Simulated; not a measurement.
Isolated molecules relaxed with PBE0-D4/def2-TZVP; ΔE leaves out vibrations. CBS: MP2 limit from def2 TZ/QZ plus the TZ coupled-cluster correction, frozen cores. This one scheme is used for every species. Functionals use def2-TZVPP. B3LYP here is the variant with VWN-RPA as its local correlation; programs differ in this. For Ge, Se outer-core shells are correlated without core-valence functions, which leaves a few kJ/mol of doubt a bond. Scalar relativity is left out up to krypton. Each species was taken in one conformer, which may not be the lowest.

`[SiH3][Se][GeH3]` + `C[SiH3]` → `[SiH3]C[Se][SiH3]` + GeH₄  (formal exchange of groups at the Se–Ge bond)

`[SiH3][Se][GeH3]`:

```xyz
9

Si    0.546   -0.547    1.516
Se   -0.308   -1.537   -0.344
Ge   -0.565    0.476   -1.544
H     1.806    0.174    1.203
H     0.814   -1.636    2.487
H    -0.422    0.420    2.095
H     0.800    1.161   -1.707
H    -1.141    0.081   -2.909
H    -1.530    1.408   -0.796
```

`C[SiH3]`:

```xyz
8

C    -0.610    0.730   -0.264
Si    0.546   -0.653    0.236
H    -1.233    1.038    0.578
H    -1.269    0.411   -1.075
H    -0.047    1.601   -0.606
H     1.440   -0.217    1.343
H     1.396   -1.070   -0.912
H    -0.223   -1.840    0.700
```

`[SiH3]C[Se][SiH3]`:

Cartesian coordinates in Å:
```
Si 0.567 -1.744 0.477
C 0.360 -0.639 -1.024
Se 1.096 1.158 -0.675
Si -0.742 2.064 0.301
H 0.010 -3.099 0.202
H 2.012 -1.870 0.795
H -0.149 -1.158 1.637
H -0.678 -0.541 -1.344
H 0.928 -1.019 -1.875
H -0.414 3.495 0.512
H -1.914 1.928 -0.605
H -1.075 1.424 1.599
```

GeH₄:

Cartesian coordinates in Å:
```
Ge 0.000 0.000 0.000
H -0.254 -1.481 -0.308
H 1.464 0.192 0.415
H -0.918 0.449 1.144
H -0.292 0.840 -1.250
```

```
             level  ΔE (kcal/mol)  difference from CCSD(T)/CBS
         r2SCAN-D4           27.9                          1.0
          B3LYP-D4           26.7                         -0.2
           ωB97X-V           26.9                          0.0
            r2SCAN           28.2                          1.3
             B3LYP           28.1                          1.2
    MP2/def2-TZVPP           27.2                          0.3
CCSD(T)/def2-TZVPP           26.4                         -0.5
     HF/def2-QZVPP           29.8                          2.9
    MP2/def2-QZVPP           27.4                          0.5
    CCSD/CBS(def2)           27.5                          0.6
       CCSD(T)/CBS           26.9                            0
```

Largest T1 diagnostic among the species: 0.012.

The D4 term adds −1.4 kcal/mol with B3LYP and −0.8 kcal/mol with PBE0; it sums over pairs of atoms, weighted by their polarisabilities, and B3LYP, whose exchange is more repulsive, gets the larger term. In def2-TZVPP, CCSD(T) changes the Hartree–Fock value by −3.6 kcal/mol (the triples alone add −0.5 kcal/mol) and MP2 changes it by −2.8 kcal/mol.

CCSD(T)/CBS has its own doubt, a few kJ/mol and more with outer-core shells, so smaller differences from it don't rank the levels.

Wall times of runs on species here (5 to 12 atoms): PBE0-D4/def2-TZVPP single point (4 runs), 0.7 to 4.4 s each on 2 to 4 threads; r2SCAN-D4/def2-TZVPP single point (4 runs), 1.4 to 4.3 s each on 2 to 4 threads; wB97X-V/def2-TZVPP single point (4 runs), 1.9 to 9.5 s each on 2 to 4 threads; PBE0-D4/def2-TZVP vibrational analysis (3 runs), 17 to 96 s each on 2 to 4 threads; MP2/def2-QZVPP single point (2 runs), 15 to 32 s each on 4 threads; CCSD(T)/def2-TZVPP single point (4 runs), 2.8 s to 3.4 min each on 2 to 4 threads. They ran on various AMD EPYC, Arm Neoverse and Intel Xeon processors (where recorded). Some hosts were shared, and the program was a development build.
